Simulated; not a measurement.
C2H4ClNSi can be A, `C=C1N[SiH]1Cl`, or B, `NC1=C[SiH]1Cl`.

Gas-phase electronic energies from the program, PBE0-D4/def2-TZVP geometries. CCSD(T)/CBS adds triple-zeta CCSD(T) − MP2 to the extrapolated MP2 energy (def2 sets, frozen cores). DFT in def2-TZVPP. B3LYP here is the variant with VWN-RPA as its local correlation; programs differ in this. Each species was taken in one conformer, which may not be the lowest.

Q: Which is lower in electronic energy at CCSD(T)/CBS, and by how much? (Estimate.)

A: the program gave: A, by 0.8 kcal/mol.

Q: Give E(B) − E(A) in kcal/mol with HF/def2-TZVPP, PBE0-D4, B2PLYP, CCSD(T)/def2-TZVPP, B3LYP, B3LYP-D4, r2SCAN-D4. (Estimate.)

A: Computed: HF/def2-TZVPP -0.7, PBE0-D4 -1.1, B2PLYP 0.9, CCSD(T)/def2-TZVPP 0.9, B3LYP 1.0, B3LYP-D4 1.1, r2SCAN-D4 0.1. The order is the other way round with HF/def2-TZVPP, PBE0-D4.

Largest T1 diagnostic: 0.013.

In def2-TZVPP, CCSD(T) changes the Hartree–Fock value by +1.6 kcal/mol (the triples alone add +0.2 kcal/mol) and MP2 changes it by +1.0 kcal/mol. From PBE to PBE0 (25 % exact exchange), in def2-TZVPP and without D4, E(B) − E(A) moves by −1.0 kcal/mol.

Wall times of runs on species here (9 atoms): PBE0-D4/def2-TZVPP single point (2 runs), 2.1 to 2.7 s each; PBE0-D4/def2-TZVP vibrational analysis, 2.3 min. They ran on 4 threads of Arm Neoverse V2 or Intel Xeon Platinum 8488C (where recorded). Some hosts were shared, so the times are rough. The program was a development build.
